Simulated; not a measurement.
Consider the ligand exchange at a Ge–Se bond: `C[Se][GeH2][F]` + `OC(F)(F)F` → `[F][GeH2][O]C(F)(F)F` + `C[SeH]`.

Calculated with an electronic-structure code (gas phase, PBE0-D4/def2-TZVP geometries, no zero-point term in ΔE). CBS: MP2 limit from def2 TZ/QZ plus the TZ coupled-cluster correction, frozen cores. For Ge, Se outer-core shells are correlated without core-valence functions, which leaves a few kJ/mol of doubt a bond. Scalar relativity is left out up to krypton. One conformer a species, not always the lowest.

`C[Se][GeH2][F]`:

Cartesian coordinates in Å:
```
C -1.461 -0.714 -0.097
Se -0.771 0.983 -0.789
Ge 1.359 0.800 0.110
F 2.247 -0.441 -0.738
H -2.512 -0.751 -0.380
H -1.375 -0.744 0.988
H -0.930 -1.547 -0.551
H 2.124 2.110 -0.107
H 1.319 0.304 1.563
```

`OC(F)(F)F`:

```xyz
6

O    -0.215    0.974   -0.441
C    -0.093   -0.286    0.001
F     1.105   -0.812   -0.290
F    -1.026   -1.023   -0.571
F    -0.234   -0.373    1.330
H     0.464    1.520   -0.029
```

`[F][GeH2][O]C(F)(F)F`:

```xyz
9

F     0.036    1.598   -1.620
Ge    0.879    0.184   -1.106
O    -0.280   -0.758   -0.114
C    -0.808   -0.346    1.034
F    -1.001   -1.381    1.846
F    -0.015    0.533    1.678
F    -1.986    0.254    0.855
H     1.107   -0.718   -2.311
H     2.067    0.632   -0.262
```

`C[SeH]`:

```xyz
6

C    -0.354    0.282    0.306
Se    0.213   -1.197   -0.830
H     0.240    0.314    1.217
H    -1.394    0.083    0.560
H    -0.289    1.225   -0.233
H     1.583   -0.707   -1.020
```

| level | ΔE (kcal/mol) |
| --- | --- |
| MP2/def2-TZVPP | 5.6 |
| MP2/CBS(def2) | 7.0 |

Problem. What does CCSD(T)/CBS give? (An estimate is asked.)

Solution. The program gave: +6.1 kcal/mol. The listed levels differ from it by -0.5, 0.9 kcal/mol.

Largest T1 diagnostic among the species: 0.012.

In def2-TZVPP, CCSD(T) changes the Hartree–Fock value by +1.9 kcal/mol (the triples alone add +0.4 kcal/mol) and MP2 changes it by +2.9 kcal/mol.

CCSD(T)/CBS has its own doubt, a few kJ/mol and more with outer-core shells, so smaller differences from it don't rank the levels.

Wall times of runs on species here (6 to 9 atoms): PBE0-D4/def2-TZVPP single point (4 runs), 1.5 to 9 s each on 2 to 4 threads; PBE0-D4/def2-TZVP relaxation (4 runs), 9.5 to 49 s each on 2 to 4 threads, plus one NVIDIA H100 GPU for one of the runs; CCSD(T)/def2-TZVPP single point (4 runs), 17 to 93 s each on 2 to 4 threads, plus one NVIDIA H100 GPU for one of the runs; PBE0-D4/def2-TZVP vibrational analysis (3 runs), 43 to 93 s each on 2 to 4 threads. They ran on AMD EPYC 7R13 or Intel Xeon Platinum 8581C (where recorded). Some hosts and some GPUs were shared, so the times are rough. The program was a development build.
